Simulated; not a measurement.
Sm XLV, 18 electrons, occupied as [Ar]. Method: Dirac Kohn-Sham, PBE, spin-unpolarised, spherical densities, finite nucleus; Fermi nuclear charge, rms radius 5.0819 fm; computed with a radial shooting solver on a logarithmic mesh with Libxc functionals.

Normalised radial functions P(r) = r R(r) (large component), r in bohr:

| r | 2p1/2 | 3p3/2 |
|---|---|---|
| 0.001124 | 0.0343 | 0.0044 |
| 0.00156 | 0.0508 | 0.0083 |
| 0.002148 | 0.0760 | 0.0152 |
| 0.002982 | 0.1168 | 0.0281 |
| 0.00414 | 0.1825 | 0.0513 |
| 0.005747 | 0.2883 | 0.0924 |
| 0.007914 | 0.4521 | 0.1609 |
| 0.01099 | 0.7120 | 0.2766 |
| 0.01525 | 1.0989 | 0.4574 |
| 0.02117 | 1.6346 | 0.7157 |
| 0.02916 | 2.2764 | 1.0251 |
| 0.04047 | 2.9371 | 1.3143 |
| 0.05618 | 3.3554 | 1.3783 |
| 0.07799 | 3.2336 | 0.9410 |
| 0.1074 | 2.4874 | -0.1076 |
| 0.1491 | 1.3830 | -1.4849 |
| 0.207 | 0.4953 | -2.2909 |
| 0.2873 | 0.0966 | -1.8900 |
| 0.3957 | 0.0088 | -0.8694 |
| 0.5493 | 0.0002 | -0.1866 |
| 0.7625 | 0.0000 | -0.0147 |

2p1/2: eigenvalue -9894.9 eV, 0 radial nodes, <r> = 0.0799 bohr, 90 % of the charge inside 0.131 bohr. 3p3/2: eigenvalue -3626.2 eV, 1 radial node at r = 0.105 bohr, <r> = 0.233 bohr, 90 % of the charge inside 0.345 bohr.

The calculation behind this needed 0.07 s (wall time) on one thread (processor not recorded).
